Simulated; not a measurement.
Reaction (redistribution): `[F][Zn][BH][SiH3]` + `CO[SiH2]Cl` → `[BH2][Zn][F]` + `[SiH3]CO[SiH2]Cl`

Isolated molecules relaxed with PBE0-D4/def2-TZVP; ΔE leaves out vibrations. CCSD(T)/CBS adds triple-zeta CCSD(T) − MP2 to the extrapolated MP2 energy (def2 sets, frozen cores). Functionals use def2-TZVPP. B3LYP here is the variant with VWN-RPA as its local correlation; programs differ in this. Scalar relativity is left out up to krypton. One conformer a species, not always the lowest.

`[F][Zn][BH][SiH3]`:

```xyz
8

F    -1.991   -3.168    1.010
Zn   -1.116   -1.643    0.953
B    -0.109    0.119    0.864
Si    0.583    0.895   -0.846
H     0.154    0.671    1.893
H     0.843    2.360   -0.822
H     1.893    0.190   -1.020
H    -0.257    0.576   -2.032
```

`CO[SiH2]Cl`:

```xyz
9

C     1.213   -0.134   -0.649
O     0.325   -0.677    0.306
Si   -1.154   -0.082    0.626
Cl   -1.035    1.836    1.360
H     2.048   -0.825   -0.764
H     1.599    0.834   -0.316
H     0.726   -0.005   -1.622
H    -1.745   -0.949    1.662
H    -1.977    0.001   -0.604
```

`[BH2][Zn][F]`:

```xyz
5

B    -0.342   -0.527    0.666
Zn    0.418    0.643   -0.813
F     1.075    1.655   -2.095
H    -1.134   -1.391    0.435
H    -0.016   -0.381    1.807
```

`[SiH3]CO[SiH2]Cl`:

Cartesian coordinates in Å:
```
Si -0.516 1.337 -1.604
C 0.442 0.247 -0.393
O -0.466 -0.287 0.565
Si -0.046 -1.417 1.662
Cl 1.409 -0.701 2.926
H 0.443 1.892 -2.597
H -1.173 2.449 -0.872
H -1.543 0.527 -2.307
H 0.952 -0.558 -0.938
H 1.220 0.836 0.108
H 0.534 -2.610 1.000
H -1.256 -1.716 2.449
```

| level | ΔE (kJ/mol) |
| --- | --- |
| r2SCAN | 16.2 |
| B3LYP | 11.8 |
| CCSD/def2-TZVPP | 9.6 |
| SCS-MP2/def2-QZVPP | 4.0 |

What does CCSD(T)/CBS give? (Best estimate.)

Computed: +10.1 kJ/mol. The listed levels differ from it by 6.1, 1.7, -0.5, -6.1 kJ/mol.

Largest T1 diagnostic among the species: 0.016.

Wall-clock times of runs on species here (5 to 12 atoms): PBE0-D4/def2-TZVPP single point (4 runs), 1.4 to 5.5 s each; MP2/def2-QZVPP single point (2 runs), 20 to 34 s each; PBE0-D4/def2-TZVP relaxation (4 runs), 10 s to 3.7 min each; PBE0-D4/def2-TZVP vibrational analysis (3 runs), 37 s to 2.4 min each; CCSD(T)/def2-TZVPP single point (2 runs), 60 s to 5.1 min each. They ran on 2 to 4 threads of various Arm Neoverse processors (where recorded). Some hosts were shared, and the program was a development build.
